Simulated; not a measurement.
The gradient vanishes at this geometry of SnH2(SiH3)2 (point group Cs).

```xyz
11

Sn    -0.7555     0.0000    -0.6841
Si    -1.1258     0.0000     1.8546
H     -2.5770     0.0000     2.1796
H     -0.5014    -1.2073     2.4583
H     -0.5014     1.2073     2.4583
Si     1.7442     0.0000    -1.2936
H      2.5745     0.0000    -0.0596
H      2.0841    -1.2087    -2.0899
H      2.0841     1.2087    -2.0899
H     -1.5128     1.3741    -1.3667
H     -1.5128    -1.3741    -1.3667
```
Charge 0, spin multiplicity 1.

Minimum or saddle, according to PBE0/def2-TZVP with def2 ECPs, restricted?

First-order saddle, 69i cm⁻¹. Harmonic wavenumbers (cm⁻¹): 69i, 70, 72, 261, 294, 315, 390, 425, 510, 510, 575, 589 (the lowest ones). The lowest imaginary mode moves mainly H8, H9, H7. Stepping along it and relaxing lowers the energy by 2.05 kJ/mol: the bonds are kept, in a shape that is tetrahedral (that point against this one: another conformation, H–Si–Sn–Si torsions 59/60/61/179/180° against 0/60/120/180°), and the point group is then C2v (minimum).
